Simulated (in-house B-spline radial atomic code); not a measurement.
What moves the levels of neutral radium ([Rn] 7s2)? Level of theory: Dirac-Hartree-Fock, average of configuration, Fermi nucleus of rms radius 5.7211 fm; calculated with a B-spline radial code for spherical atoms.

Baseline run (computed): total energy -25027.9055 hartree, 1s1/2 at -3845.741 hartree, 7s1/2 at -4.5233 eV with <r> = 5.033 bohr.

Scaling the speed of light c (a factor of 100 is close to the non-relativistic limit):

| c/c0 | ΔE (hartree) | 7s1/2 level (eV) | 7s1/2 <r> (bohr) |
| --- | --- | --- | --- |
| 0.95 | -274.62 | -4.60676 | 4.954 |
| 0.98 | -102.72 | -4.55398 | 5.003 |
| 1.02 | 94.498 | -4.49573 | 5.06 |
| 1.5 | 1183.2 | -4.2127 | 5.368 |
| 100 | 1934.5 | -4.04801 | 5.574 |

Changing the nucleus:

```csv
nucleus,ΔE (eV)
Gaussian nucleus of rms radius 5.7211 fm,-2.86
uniform spherical nucleus of rms radius 5.7211 fm,0.603
Gaussian nucleus of rms radius 0.01 fm,-313
Fermi nucleus of rms radius 5.6067 fm,-9.44
Fermi nucleus of rms radius 5.8355 fm,9.53
```

A larger nucleus binds the electrons less, roughly as the density at the nucleus times the change of the nuclear <r²>. At equal rms radius the shape enters only through higher moments. A radius of 0.01 fm is nearly a point.

(1) The nuclear charge is raised by 0.1. What does the Hellmann-Feynman theorem predict for the energy, and what is found?

Results:

(1) dE/dZ ≈ -Σ<1/r>, which is -727.106 at the start and -728.506 at the end; their mean times 0.1 is -72.781 hartree, and the two runs differ by -72.77 hartree.

Time and hardware: 12 timed runs behind this needed 0.99 to 3.2 s of wall time each (median 1.6 s), on one thread (processor not recorded).
